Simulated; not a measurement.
Born–Oppenheimer molecular dynamics of Cl₃Ge₂H₅O (11 atoms, charge 0, multiplicity 1). It starts at the highest image of a converged band. Of that band: A structure lower than the last end lies on the path between it and the top, so the climb from that side starts below the end, which may itself be a saddle point or a shallow side well. Neighbouring images differ by up to 1.7 eV, so the band resolves the path poorly. A vibrational analysis at the climbing image gives one clearly imaginary mode, 1152i cm⁻¹: a first-order saddle point.

Level of theory: RKS PBE/def2-SVP.

| Quantity | Value |
| --- | --- |
| ensemble | NVE (velocity Verlet) |
| time step | 0.5 fs |
| steps asked | 200 |
| starting velocities drawn for | 300 K |
| seed | 7039 |

First frame:

```xyz
11
Properties=species:S:1:pos:R:3
Ge 0.298 0.311 -0.019
Ge -0.233 0.186 2.901
H -1.641 -0.332 2.512
H 0.487 -0.958 3.672
H -0.449 1.385 3.877
Cl 1.255 0.489 -1.984
Cl -1.588 1.350 -0.306
Cl 0.234 -1.870 0.155
O 1.661 1.403 0.840
H 2.599 1.296 0.549
H 1.141 0.926 1.837
```

What does the run give?

All steps were run.

* steps done: 200
* time covered: 100 fs
* mean temperature over the second half: 972 K
* spread of the potential energy over the second half: 5.4 meV per atom
* mean potential energy of the second half above the start: -71.1 meV per atom

The conserved energy stayed within 0.062 meV per atom of its start (net change 0.025 meV per atom), so the integration is sound. The kinetic energy rose, since the run started high on the potential surface and went downhill. It ends in pieces (Cl3Ge2H3 + H2O), so much of that is their flight and rotation, not heat. A run of 0.1 ps of so small a system gives no equilibrium averages. The orbitals stay closed-shell, which can raise the energy where a bond breaks towards radicals; this wasn't checked here.

What happens to the structure?

Between its relaxed ends the band would form Ge1–O9, Ge2–H11 and break Ge1–Ge2, O9–H11. These pairs go: Ge1–O9 1.95 → 3.57 Å, Ge2–H11 1.89 → 4.95 Å, Ge1–Ge2 2.97 → 2.27 Å, O9–H11 1.22 → 1.00 Å. In the last frame they stand as before the step (other bonds may differ from the relaxed reactants and products). It ends as Cl3Ge2H3 + H2O. Pairs count as bonded within 1.25 times the sum of covalent radii (0.12 Å more for H–H). The details hang on the random start.

How do temperature and energy run in time?


```
time (fs)  T (K)  potential energy less start (eV)  conserved less start (meV/atom)
      0.0    300                             0.000                             0.00
      8.0    232                             0.079                             0.01
     16.0    213                             0.102                             0.01
     24.0    367                            -0.077                             0.01
     32.0    563                            -0.306                            -0.01
     40.0    759                            -0.534                             0.05
     48.0    952                            -0.759                            -0.03
     56.0   1043                            -0.865                            -0.04
     64.0   1014                            -0.831                             0.02
     72.0    979                            -0.789                             0.04
     80.0    986                            -0.798                            -0.01
     88.0    937                            -0.741                            -0.05
     96.0    906                            -0.705                             0.00
```

Run time: 2.4 min on 4 threads of AMD EPYC 9R45 96-Core Processor (Zen 5) (shared host), peak memory 0.29 GiB.
